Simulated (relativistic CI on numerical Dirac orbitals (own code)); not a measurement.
# Slater and spin-orbit integrals, Db57+

Computed by Dirac-Coulomb-Breit CI, KLI orbitals optimised for each configuration, QED by a radiative potential, unscaled Slater integrals (own radial code, finite nucleus).

Slater integrals F^k, G^k are unscaled and averaged over j, outside the closed core [Ar] 3d10; ζ comes from projecting the Hamiltonian with its Breit term on Σ l·s of the shell.

- 4s²4p⁶4d¹⁰4f²: F^2(4f,4f) = 438150, F^4(4f,4f) = 288190, F^6(4f,4f) = 211630, ζ(4f) = 73909 cm⁻¹; <r>(4f) = 0.2444, <r^2>(4f) = 0.06758 (bohr units).
- 4s²4p⁶4d⁹4f³: ζ(4d) = 337600, F^2(4f,4f) = 437570, F^4(4f,4f) = 287790, F^6(4f,4f) = 211330, F^2(4d,4f) = 378260, F^4(4d,4f) = 244940, G^1(4d,4f) = 370140, G^3(4d,4f) = 260270, G^5(4d,4f) = 192760, ζ(4f) = 73485 cm⁻¹; <r>(4d) = 0.266, <r^2>(4d) = 0.08109, <r>(4f) = 0.2447, <r^2>(4f) = 0.06774 (bohr units).
- 4s²4p⁵4d¹⁰4f³: ζ(4p) = 3.1013e+06, F^2(4f,4f) = 437570, F^4(4f,4f) = 287780, F^6(4f,4f) = 211320, F^2(4p,4f) = 386200, G^2(4p,4f) = 298780, G^4(4p,4f) = 220990, ζ(4f) = 73303 cm⁻¹; <r>(4p) = 0.2619, <r^2>(4p) = 0.07821, <r>(4f) = 0.2447, <r^2>(4f) = 0.06774 (bohr units).

Averages of the first 10 configurations, taken without configuration mixing, which lowers the lowest level and can move excited configurations by several eV; other configurations of the list can lie among them:

```tsv
Configuration	Parity	States	Average energy above the lowest level (eV)
4s²4p⁶4d¹⁰4f²	even	91	41.9
4s²4p⁶4d⁹4f³	odd	3640	474.7
4s²4p⁵4d¹⁰4f³	even	2184	1059.0
4s²4p⁶4d¹⁰4f5s	odd	28	688.9
4s²4p⁶4d¹⁰4f5p	even	84	946.2
4s²4p⁶4d¹⁰5s²	even	1	1355.1
4s4p⁶4d¹⁰4f³	odd	728	1659.3
4s²4p⁶4d⁹4f²5s	even	1820	1116.6
4s²4p⁶4d¹⁰5s5p	odd	12	1607.7
4s²4p⁶4d¹⁰4f5d	odd	140	1200.4
```

Timing: the run behind this took 1.2 s of wall time on one thread (processor not recorded).
